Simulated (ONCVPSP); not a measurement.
Bk: ONCV pseudisation with PBE, scalar-relativistic reference atom.

ONCVPSP 4.0.1 input, shortened (lines: element, Z, core and valence counts, functional; n l f; lmax; l rc ep ncon nbas qcut; lloc lpopt rc5 dvloc0; l nproj debl; icmod fcfact rcfact), PBE, scalar-relativistic:

```
  Bk 97.00   12    5        4      upf
    1    0    2.00
    2    0    2.00
    2    1    6.00
    3    0    2.00
    3    1    6.00
    3    2   10.00
    4    0    2.00
    4    1    6.00
    4    2   10.00
    4    3   14.00
    5    0    2.00
    5    1    6.00
    5    2   10.00
    5    3    9.00
    6    0    2.00
    6    1    6.00
    7    0    1.50
    3
    0    1.70    0.00    4    7    6.30
    1    2.30    0.00    3    6    7.20
    2    1.00    0.00    4    8   14.50
    3    1.75    0.00    4    9   10.50
    4    4    0.75   -1.00
    0    2    1.80
    1    2    2.30
    2    3    3.20
    3    2    0.40
    1    0.45    0.00
```

Does the generator finish with these settings?

No. ONCVPSP 4.0.1 stopped with "ERROR pspot: first pseudo wave function has node, program will stop": the optimised pseudo-wave of the first projector has a node, so the radial equation cannot be inverted for a potential. It happened in the s channel.

Time and hardware: the ONCVPSP run behind this lasted 0.22 s of wall time on one thread (processor not recorded).
